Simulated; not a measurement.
Consider the redistribution: `N[SiH2][GeH2][NH2]` + `O[CH2][GeH3]` → `N[SiH2][GeH3]` + `[NH2][GeH2][CH2]O`.

Gas-phase electronic energies from the program, PBE0-D4/def2-TZVP geometries. CCSD(T)/CBS adds triple-zeta CCSD(T) − MP2 to the extrapolated MP2 energy (def2 sets, frozen cores). DFT in def2-TZVPP. B3LYP here is the variant with VWN-RPA as its local correlation; programs differ in this. For Ge outer-core shells are correlated without core-valence functions, which leaves a few kJ/mol of doubt a bond. Scalar relativity is left out up to krypton. One conformer a species, not always the lowest.

```csv
level,ΔE (kcal/mol)
r2SCAN-D4,-5.1
B2PLYP,-4.4
B3LYP,-4.3
CCSD/def2-TZVPP,-4.2
```

(1) What does CCSD(T)/CBS give? (Best estimate.)

Largest T1 diagnostic among the species: 0.011.

Results:

(1) The program gave: -4.7 kcal/mol. The listed levels differ from it by -0.4, 0.3, 0.4, 0.5 kcal/mol.

In def2-TZVPP, CCSD(T) changes the Hartree–Fock value by −2.2 kcal/mol (the triples alone add −0.4 kcal/mol) and MP2 changes it by −2.4 kcal/mol.

CCSD(T)/CBS has its own doubt, a few kJ/mol and more with outer-core shells, so smaller differences from it don't rank the levels.

Wall times of runs on species here (9 to 12 atoms): PBE0-D4/def2-TZVPP single point (4 runs), 1.2 to 4.9 s each; CCSD(T)/def2-TZVPP single point (4 runs), 31 s to 4.8 min each. They ran on 2 to 4 threads of various AMD EPYC and Arm Neoverse processors. The hosts were shared, so the times are rough. The program was a development build.
